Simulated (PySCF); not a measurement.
Screening by computed properties: pick the candidate that meets the target.

Species are written as SMILES; each is one conformer at its optimised geometry, gas phase, non-relativistic unless stated. Electronic properties by PySCF.

Dipoles, sizes and rotational constants follow the conformer. The torsions of the flexible species, by atom-mapped SMILES:
- `[CH:1]#[C:2][CH2:3][C@@H:4]([CH2:5][NH:6][SiH3:7])[NH:8][SiH3:9]`: C2–C3–C4–C5 -64°, C3–C4–C5–N6 -174°, C4–C5–N6–Si7 164°, C3–C4–N8–Si9 90°
- `[CH2:1]=[CH:2][CH2:3][C:4]#[C:5]/[CH:6]=[CH:7]\[S:8][SiH3:9]`: C1–C2–C3–C4 -121°, C6–C7–S8–Si9 180°
- `[CH2:1]=[CH:2][C:3]1=[CH:4][C:5]([CH3:6])=[CH:7][S:8][SiH2:9]1`: C1–C2–C3–C4 179°

The conformers of `FC(F)O[C@@H]1CC[C@H]2O[C@H]2C1` aren't listed.

Question: Wanted: HOMO energy between -7 eV and -6.3 eV (PBE0/pcSseg-1) and HOMO–LUMO gap above 5 eV (PBE0/pcSseg-1), at GFN2-xTB geometries. Which candidate meets both?
A. `C1(C)=CS[SiH2]C(C=C)=C1`
B. `C=CCC#C/C=C\S[SiH3]`
C. `C#CC[C@@H](CN[SiH3])N[SiH3]`
D. `[C@@H]1(OC(F)F)CC[C@@H]2[C@@H](O2)C1`

Answer: C. Computed values:
```
                             species  HOMO energy  HOMO–LUMO gap
[C@@H]1(OC(F)F)CC[C@@H]2[C@@H](O2)C1     -7.96 eV        9.21 eV
         C#CC[C@@H](CN[SiH3])N[SiH3]     -6.51 eV        6.92 eV
                 C=CCC#C/C=C\S[SiH3]     -6.17 eV        5.35 eV
             C1(C)=CS[SiH2]C(C=C)=C1     -5.89 eV        4.10 eV
```

Cost: 4 timed runs behind this (PBE0/pcSseg-1 NMR shielding; inputs of 19 to 23 atoms) took 54 s to 1.8 min of wall time each, on one thread of various Arm Neoverse processors. The hosts were shared with other jobs.
